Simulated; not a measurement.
Reaction (redistribution): `[AlH2][Cl]` + `C=CCC1BC1` → `C=[CH][AlH][Cl]` + `CC1BC1`

Calculated with an electronic-structure code (gas phase, PBE0-D4/def2-TZVP geometries, no zero-point term in ΔE). CBS: MP2 limit from def2 TZ/QZ plus the TZ coupled-cluster correction, frozen cores. This one scheme is used for every species. Each species was taken in one conformer, which may not be the lowest.

```tsv
species	CCSD(T)/CBS(def2) energy (Eh)
`[AlH2][Cl]`	-703.04476
`C=CCC1BC1`	-220.38903
`C=[CH][AlH][Cl]`	-780.34819
`CC1BC1`	-143.10234
```

(1) Work out ΔE.

Largest T1 diagnostic among the species: 0.010.

## Answers

(1) ΔE = (-780.34819) + (-143.10234) − (-703.04476) − (-220.38903) = -0.01674 Eh = -10.5 kcal/mol.

The D4 term adds +1.1 kcal/mol with B3LYP and +0.6 kcal/mol with PBE0; it sums over pairs of atoms, weighted by their polarisabilities, and B3LYP, whose exchange is more repulsive, gets the larger term. In def2-TZVPP, CCSD(T) changes the Hartree–Fock value by +0.8 kcal/mol (the triples alone add +0.1 kcal/mol) and MP2 changes it by +0.9 kcal/mol.

B3LYP here is the variant with VWN-RPA as its local correlation; programs differ in this.

Wall-clock times of runs on species here (4 to 15 atoms): PBE0-D4/def2-TZVPP single point (4 runs), 0.5 to 5 s each; PBE0-D4/def2-TZVP vibrational analysis (3 runs), 2.9 s to 4 min each. They ran on 2 to 4 threads of various Arm Neoverse processors (where recorded). Some hosts were shared, and the program was a development build.
